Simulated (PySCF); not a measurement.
Trend along the halogens: MCl molecules

PBE0 with double-zeta basis sets in PySCF, for the lowest determinant that a PBE0 search found; no spin–orbit coupling. De refers to high-spin ground-configuration atoms. A positive dipole means M(−)Cl(+).

| M | basis | state (unpaired electrons) | Re (Å) | ωe (cm⁻¹) | De (eV) | μ (D) |
| --- | --- | --- | --- | --- | --- | --- |
| F | x2c-SVPall | singlet (closed shell) | 1.644 | 800 | 2.40 | 1.16 |
| Cl | cc-pV(D+d)Z | singlet (closed shell) | 1.997 | 561 | 2.38 | n/a |
| Br | cc-pVDZ-PP/cc-pV(D+d)Z | singlet (closed shell) | 2.152 | 445 | 2.24 | -0.67 |
| I | def2-SVP | singlet (closed shell) | 2.357 | 386 | 2.19 | -1.39 |
| At | def2-SVP | singlet (closed shell) | 2.459 | 356 | 2.14 | -2.07 |

Problem. By what factor does the harmonic wavenumber vary along the series?

Solution. At PBE0 it runs from 356 cm⁻¹ (AtCl) to 800 cm⁻¹ (ClF), a factor of 2.25.

The rows differ in basis set, which adds steps of its own.

Down a group the atoms grow and get heavier, so bonds lengthen and wavenumbers fall; this series shows no clear exception.

These are scalar-relativistic numbers at best; spin–orbit coupling would shift them, the dissociation energy most.
